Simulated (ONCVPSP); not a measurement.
**Building the ONCV potential for Eu (PBE, scalar-relativistic).**

```json
{
 "Element": "europium",
 "Generator": "ONCVPSP 4.0.1",
 "Type": "optimised norm-conserving Vanderbilt (ONCV)",
 "Functional": "PBE",
 "Relativity": "scalar-relativistic",
 "Frozen core": "[Kr] 4d10",
 "Valence charge": "17",
 "Reference configuration": "4f7 5s2 5p6 6s2",
 "Partial waves": "5s+6s: rc 2.15 bohr, ncon 3, nbas 8, qcut 6.2 1/bohr, 2 projectors; 5p: rc 1.50 bohr, ncon 4, nbas 7, qcut 6.4 1/bohr, 2 projectors, debl 3.5 Ha; d scattering state at 0.14 Ha: rc 2.00 bohr, ncon 4, nbas 9, qcut 5 1/bohr, 2 projectors, debl 0.6 Ha; 4f: rc 1.20 bohr, ncon 3, nbas 7, qcut 12.1 1/bohr, 1 projector",
 "Local potential": "polynomial inside 1.00 bohr (lpopt 5, dvloc0 0 Ha)",
 "Core correction": "Teter function, fcfact 2.5, rcfact 1.1"
}
```

All-electron outer shells of the reference configuration (PBE, scalar-relativistic, ld1.x):

```
shell  level (eV)  outermost node (bohr)  outermost maximum (bohr)
   5s      -44.66                   0.67                      1.23
   5p      -23.77                   0.72                      1.41
   6s       -3.62                   1.67                      3.60
   4f       -2.72                      –                      0.60
```

Does this generation succeed?

No. ONCVPSP 4.0.1 stopped with "sratom123: lschfb convergence ERROR n,l,iter= 4 3 4": the all-electron bound-state solver failed for one shell.

Cost: the ONCVPSP run behind this lasted 0.04 s of wall time on one thread (processor not recorded).
